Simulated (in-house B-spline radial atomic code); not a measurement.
Whole-atom quantities along the 34-electron series, configuration 1s2 2s2 2p6 3s2 3p6 3d10 4s2 4p1/2(2) 4p3/2(2). Breit and QED terms are first order and not part of the total energy; the density at the nucleus is averaged over the nuclear charge. Computed with a radial B-spline atomic code at the basis-set limit: Dirac-Hartree-Fock, jj configuration that fills j = l - 1/2 first, finite nuclei.

```json
{"ion": "Po50+", "Z": "84", "E/Z² (Eh)": "-2.8914", "Σ<r²> (bohr²)": "1.3261", "n(0)/Z³ (bohr⁻³)": "4.8759", "Lamb diamagnetic shielding (ppm)": "10189.8", "repulsion over attraction": "0.074201", "Breit energy (eV)": "691.77", "self-energy (eV)": "629.96", "vacuum polarisation (eV)": "-131.55"}
{"ion": "At51+", "Z": "85", "E/Z² (Eh)": "-2.9039", "Σ<r²> (bohr²)": "1.283", "n(0)/Z³ (bohr⁻³)": "5.1131", "Lamb diamagnetic shielding (ppm)": "10374.6", "repulsion over attraction": "0.073189", "Breit energy (eV)": "720.75", "self-energy (eV)": "661.17", "vacuum polarisation (eV)": "-140.21"}
{"ion": "Rn52+", "Z": "86", "E/Z² (Eh)": "-2.9164", "Σ<r²> (bohr²)": "1.2418", "n(0)/Z³ (bohr⁻³)": "5.2846", "Lamb diamagnetic shielding (ppm)": "10561.8", "repulsion over attraction": "0.072197", "Breit energy (eV)": "750.59", "self-energy (eV)": "693.71", "vacuum polarisation (eV)": "-149.25"}
{"ion": "Fr53+", "Z": "87", "E/Z² (Eh)": "-2.9291", "Σ<r²> (bohr²)": "1.2023", "n(0)/Z³ (bohr⁻³)": "5.5337", "Lamb diamagnetic shielding (ppm)": "10752.5", "repulsion over attraction": "0.071215", "Breit energy (eV)": "781.43", "self-energy (eV)": "727.71", "vacuum polarisation (eV)": "-159.01"}
{"ion": "Ra54+", "Z": "88", "E/Z² (Eh)": "-2.9418", "Σ<r²> (bohr²)": "1.1645", "n(0)/Z³ (bohr⁻³)": "5.7865", "Lamb diamagnetic shielding (ppm)": "10946.5", "repulsion over attraction": "0.070249", "Breit energy (eV)": "813.23", "self-energy (eV)": "763.22", "vacuum polarisation (eV)": "-169.36"}
{"ion": "Ac55+", "Z": "89", "E/Z² (Eh)": "-2.9546", "Σ<r²> (bohr²)": "1.1283", "n(0)/Z³ (bohr⁻³)": "6.0969", "Lamb diamagnetic shielding (ppm)": "11144.1", "repulsion over attraction": "0.069294", "Breit energy (eV)": "846.05", "self-energy (eV)": "800.32", "vacuum polarisation (eV)": "-180.48"}
{"ion": "Th56+", "Z": "90", "E/Z² (Eh)": "-2.9675", "Σ<r²> (bohr²)": "1.0936", "n(0)/Z³ (bohr⁻³)": "6.3296", "Lamb diamagnetic shielding (ppm)": "11344.5", "repulsion over attraction": "0.068358", "Breit energy (eV)": "879.85", "self-energy (eV)": "839.05", "vacuum polarisation (eV)": "-192.06"}
{"ion": "Pa57+", "Z": "91", "E/Z² (Eh)": "-2.9805", "Σ<r²> (bohr²)": "1.0603", "n(0)/Z³ (bohr⁻³)": "6.6996", "Lamb diamagnetic shielding (ppm)": "11549.6", "repulsion over attraction": "0.067427", "Breit energy (eV)": "914.79", "self-energy (eV)": "879.56", "vacuum polarisation (eV)": "-204.72"}
{"ion": "U58+", "Z": "92", "E/Z² (Eh)": "-2.9935", "Σ<r²> (bohr²)": "1.0283", "n(0)/Z³ (bohr⁻³)": "6.9313", "Lamb diamagnetic shielding (ppm)": "11757.2", "repulsion over attraction": "0.066517", "Breit energy (eV)": "950.72", "self-energy (eV)": "921.87", "vacuum polarisation (eV)": "-217.75"}
{"ion": "Np59+", "Z": "93", "E/Z² (Eh)": "-3.0068", "Σ<r²> (bohr²)": "0.99762", "n(0)/Z³ (bohr⁻³)": "7.3678", "Lamb diamagnetic shielding (ppm)": "11970.6", "repulsion over attraction": "0.065609", "Breit energy (eV)": "987.9", "self-energy (eV)": "966.19", "vacuum polarisation (eV)": "-232.18"}
{"ion": "Pu60+", "Z": "94", "E/Z² (Eh)": "-3.0201", "Σ<r²> (bohr²)": "0.96812", "n(0)/Z³ (bohr⁻³)": "7.6311", "Lamb diamagnetic shielding (ppm)": "12186.2", "repulsion over attraction": "0.064721", "Breit energy (eV)": "1026.11", "self-energy (eV)": "1012.52", "vacuum polarisation (eV)": "-246.94"}
{"ion": "Am61+", "Z": "95", "E/Z² (Eh)": "-3.0336", "Σ<r²> (bohr²)": "0.93974", "n(0)/Z³ (bohr⁻³)": "8.021", "Lamb diamagnetic shielding (ppm)": "12407.4", "repulsion over attraction": "0.063839", "Breit energy (eV)": "1065.59", "self-energy (eV)": "1061.01", "vacuum polarisation (eV)": "-263.01"}
```

(1) With what power of Z does the column «vacuum polarisation (eV)» change over this range?

## Answers

(1) A fit of the logarithm of its size against log Z from Z = 84 to 95 has slope 5.63.

Cost: 12 timed runs behind this took 0.31 to 0.51 s of wall time each (median 0.49 s), on one thread (processor not recorded).
